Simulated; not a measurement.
Neutral oganesson, 118 electrons, occupied as [Rn] 5f14 6d10 7s2 7p5 6f1 (a chosen configuration; the ground configuration is not known). All-electron calculation, Dirac Kohn-Sham, LDA (Slater exchange, Perdew-Zunger correlation), spin-unpolarised, spherical densities, point nucleus; open shells fill j = l - 1/2 first. Program: a radial shooting solver on a logarithmic mesh with Libxc functionals.

Unscreened Slater integrals over Kohn-Sham orbitals (hartree). Large and small components are both included. Empty in this configuration: 7d3/2.

\begin{tabular}{lr}
integral & value \\ \hline
F0(6f5/2,6f5/2) & 0.053259 \\
F2(6f5/2,6f5/2) & 0.030130 \\
F4(6f5/2,6f5/2) & 0.020335 \\
F0(6f5/2,7p3/2) & 0.066581 \\
F2(6f5/2,7p3/2) & 0.0043573 \\
G2(6f5/2,7p3/2) & 0.00082470 \\
G4(6f5/2,7p3/2) & 0.00052988 \\
F0(6f5/2,7p1/2) & 0.066680 \\
G2(6f5/2,7p1/2) & 0.00043754 \\
F0(6f5/2,7s1/2) & 0.066709 \\
G3(6f5/2,7s1/2) & 0.00025678 \\
F0(6f5/2,7d3/2) & 0.065985 \\
F2(6f5/2,7d3/2) & 0.011454 \\
G1(6f5/2,7d3/2) & 0.0062438 \\
G3(6f5/2,7d3/2) & 0.0034716 \\
F0(7p3/2,7p3/2) & 0.32411 \\
F2(7p3/2,7p3/2) & 0.17750 \\
F0(7p3/2,7p1/2) & 0.36539 \\
G2(7p3/2,7p1/2) & 0.15411 \\
F0(7p3/2,7s1/2) & 0.37894 \\
G1(7p3/2,7s1/2) & 0.14893 \\
F0(7p3/2,7d3/2) & 0.22272 \\
F2(7p3/2,7d3/2) & 0.095464 \\
G1(7p3/2,7d3/2) & 0.096807 \\
G3(7p3/2,7d3/2) & 0.060110 \\
F0(7p1/2,7p1/2) & 0.43987 \\
F0(7p1/2,7s1/2) & 0.46878 \\
G1(7p1/2,7s1/2) & 0.31773 \\
F0(7p1/2,7d3/2) & 0.23223 \\
G1(7p1/2,7d3/2) & 0.040091 \\
F0(7s1/2,7s1/2) & 0.50617 \\
F0(7s1/2,7d3/2) & 0.23494 \\
G2(7s1/2,7d3/2) & 0.017095 \\
F0(7d3/2,7d3/2) & 0.18209 \\
F2(7d3/2,7d3/2) & 0.094058 \\
\end{tabular}

Run time: the calculation behind this took 0.3 s of wall time on one thread (processor not recorded).
